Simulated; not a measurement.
Complexes of Cr with 3 d electrons: gap (eV) at several levels, gas phase, relaxed structures. HOMO and LUMO are taken over both spins. Names give formal oxidation states. The structures are stationary points that may keep the symmetry of their start.

```csv
species,state,geometry,PBE-D4/def2-SVP,r2SCAN-D4/def2-TZVP,PBE0-D4/def2-SVP,PBE0-D4/def2-TZVP
CrCl3,quartet,B3LYP-D4/def2-SVP,0.95,1.31,3.69,3.86
cis-[Cr(CN)2(en)2]+ (C6H16CrN6⁺),quartet,r2SCAN-D4/def2-SVP,2.52,3.54,6.12,6.10
Cr(NMe3)2Cl3 (C6H18Cl3CrN2),quartet,r2SCAN-D4/def2-SVP,0.72,1.47,3.69,3.84
Cr(NH2)3 (CrN3H6),quartet,r2SCAN-D4/def2-SVP,2.63,3.09,5.00,5.13
Cr(3-Clacac)3 (C15H18Cl3CrO6),quartet,PBE-D4/def2-SVP,1.64,2.33,4.23,4.24
fac-Cr(maa)3 (C15H21CrO9),quartet,PBE-D4/def2-SVP,2.07,2.89,4.87,4.90
trans-[CrF2(en)2]+ (C4H16CrF2N4⁺),quartet,PBE-D4/def2-SVP,1.90,3.23,6.04,6.20
fac-CrCl3(PH3)3 (CrP3H9Cl3),quartet,PBE-D4/def2-SVP,2.14,2.88,4.84,4.98
```

Question: Estimate the column for PBE-D4/def2-TZVP.

Answer: CrCl3 0.96; cis-[Cr(CN)2(en)2]+ (C6H16CrN6⁺) 2.48; Cr(NMe3)2Cl3 (C6H18Cl3CrN2) 0.75; Cr(NH2)3 (CrN3H6) 2.56; Cr(3-Clacac)3 (C15H18Cl3CrO6) 1.60; fac-Cr(maa)3 (C15H21CrO9) 2.03; trans-[CrF2(en)2]+ (C4H16CrF2N4⁺) 1.96; fac-CrCl3(PH3)3 (CrP3H9Cl3) 2.10.

Time and hardware: 69 timed runs behind this (inputs of 4 to 46 atoms) took 1.4 s to 2.3 min of wall time each (median 16 s), on 2 to 8 threads of various AMD EPYC, Arm Neoverse and Intel Xeon processors, plus one NVIDIA H100 GPU for 34 of the runs. The hosts and some GPUs were shared, so the times are rough. The program was a development build.
